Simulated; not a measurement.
Reactions of C₅H₁₂O (`CCCCCO`).

Calculated with an electronic-structure code (gas phase, PBE0-D4/def2-TZVP geometries, no zero-point term in ΔE). CCSD(T)/CBS adds triple-zeta CCSD(T) − MP2 to the extrapolated MP2 energy (def2 sets, frozen cores). This one scheme is used for every species. Functionals use def2-TZVPP. For Se outer-core shells are correlated without core-valence functions, which leaves a few kJ/mol of doubt a bond. Scalar relativity is left out up to krypton. Each species was taken in one conformer, which may not be the lowest.

```csv
reaction,HF/CBS(def2) (kJ/mol),B2PLYP (kJ/mol),CCSD(T)/CBS(def2) (kJ/mol)
`CCCCCO` + H–F → `OCCCF` + ethane,7,25,43
`CCCCCO` + ethane → `CCCCCCC` + H₂O,-31,-38,-50
`CCCCCO` + silanol → `OCCO[SiH3]` + propane,19,27,36
`CCCCCO` + `CCCC` → `CCCCCCCC` + CH₃OH,17,16,12
`CCCCCO` + H₂O → `CCCCO` + CH₃OH,37,48,59
`CCCCCO` + `S[SiH2][SeH]` → `CS[SiH2][SeH]` + `CCCCO`,9,6,7
`CCCCCO` + `N=C[SeH]` → `CC[Se]C=N` + `CCCO`,-6,-15,-13
`CCCCCO` + `OCCO` → `OCCOCCO` + propane,11,23,31
`CCCCCO` + `CCS` → `CCCCCS` + ethanol,2,-1,-2
`CCCCCO` + `CCCC` → `CCCCCCCCO` + CH₄,3,-3,-7
```

Largest T1 diagnostic: 0.012, for `CC[Se]C=N`.

Wall times of runs on species here: PBE0-D4/def2-TZVP vibrational analysis (14 runs), 0.8 s to 3.7 min each. They ran on 2 to 4 threads of various Arm Neoverse and Intel Xeon processors (where recorded). Some shared hosts; development build.
